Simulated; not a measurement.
Reactions of C₂H₈B₂O (`CBCBO`).

Program: an electronic-structure code. Geometries: PBE0-D4/def2-TZVP. ΔE: electronic, gas phase. CBS: MP2 limit from def2 TZ/QZ plus the TZ coupled-cluster correction, frozen cores. This one scheme is used for every species. DFT in def2-TZVPP. Each species was taken in one conformer, which may not be the lowest.

```tsv
reaction	CCSD(T)/CBS(def2) (eV)
`CBCBO` + `NCS` → `CBSCN` + `CBO`	-1.05
`CBCBO` + `C1[SiH2][SiH2]1` → `CB[SiH]1C[SiH2]1` + `CBO`	?
`CBCBO` + `CS[SiH3]` → `CS[SiH2]BO` + `CBC`	0.44
`CBCBO` + BH₃ → `BCBC` + `BO`	-0.05
```

Problem. Fill in the missing values. (Estimate.)

Solution. Computed: `CBCBO` + `C1[SiH2][SiH2]1` → `CB[SiH]1C[SiH2]1` + `CBO`: -0.22 eV.

Largest T1 diagnostic: 0.014, for `BO`.

Wall times of runs on species here: PBE0-D4/def2-TZVP vibrational analysis (8 runs), 3.5 s to 3.3 min each. They ran on 2 to 4 threads of various AMD EPYC and Arm Neoverse processors (where recorded). Some shared hosts; development build.
